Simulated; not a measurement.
Reactions of C2H6B2, SMILES `BBC=C`.

Calculated with an electronic-structure code (gas phase, PBE0-D4/def2-TZVP geometries, no zero-point term in ΔE). CCSD(T)/CBS is the MP2 limit (def2-TZVPP, def2-QZVPP) plus CCSD(T) − MP2 in def2-TZVPP, frozen cores. This one scheme is used for every species. DFT in def2-TZVPP. For Br, Ga, Ge, Se outer-core shells are correlated without core-valence functions, which leaves a few kJ/mol of doubt a bond. Scalar relativity is left out up to krypton. One conformer a species, not always the lowest. Close contacts that the SMILES don't draw, and that count in the energies: Se···B 2.25 Å in `B[SiH](F)[SeH]`.

```json
{"reaction": "`BBC=C` + `[OH][AlH2]` → `BB[O][AlH2]` + ethylene", "PBE-D4 (kcal/mol)": "-21.8"}
{"reaction": "`BBC=C` + `[SiH3][GaH][SH]` → `B[S][GaH][SiH3]` + `BC=C`", "PBE-D4 (kcal/mol)": "-20.3"}
{"reaction": "`BBC=C` + `CCN[SiH3]` → `BN([SiH3])CC` + `BC=C`", "PBE-D4 (kcal/mol)": "-34.6"}
{"reaction": "`BBC=C` + H₂Se → `C=CB[SeH]` + BH₃", "PBE-D4 (kcal/mol)": "-20.8"}
{"reaction": "`BBC=C` + H₂ → `BC=C` + BH₃", "PBE-D4 (kcal/mol)": "-0.7"}
{"reaction": "`BBC=C` + `[SiH3][GeH3]` → `B[SiH2][GeH3]` + `BC=C`", "PBE-D4 (kcal/mol)": "1.8"}
{"reaction": "`BBC=C` + `CBS` → `BCBS` + `BC=C`", "PBE-D4 (kcal/mol)": "-3.9"}
{"reaction": "`BBC=C` + `F[SiH2][SeH]` → `B[SiH](F)[SeH]` + `BC=C`", "PBE-D4 (kcal/mol)": "-5.5"}
{"reaction": "`BBC=C` + HBr → `BBBr` + ethylene", "PBE-D4 (kcal/mol)": "-14.9"}
{"reaction": "`BBC=C` + `C[SiH](O)F` → `BBO[SiH](C)F` + ethylene", "PBE-D4 (kcal/mol)": "-20.8"}
```

**Question.** Give the CCSD(T)/CBS values in the same order. (Estimate.)

**Answer.** The calculation gave: -23.8, -22.4, -37.5, -23.4, -5.5, 1.0, -6.1, -0.3, -16.4, -23.5 kcal/mol.

Largest T1 diagnostic: 0.014, for `B[S][GaH][SiH3]`.

Wall times of runs on species here (2 to 15 atoms): PBE-D4/def2-TZVPP single point (23 runs), 0.1 to 10 s each on 2 to 4 threads; PBE0-D4/def2-TZVP vibrational analysis (22 runs), 0.15 s to 7.2 min each on 2 to 4 threads, plus one NVIDIA H100 GPU for one of the runs. They ran on various AMD EPYC, Arm Neoverse and Intel Xeon processors (where recorded). Some hosts and some GPUs were shared, so the times are rough. The program was a development build.
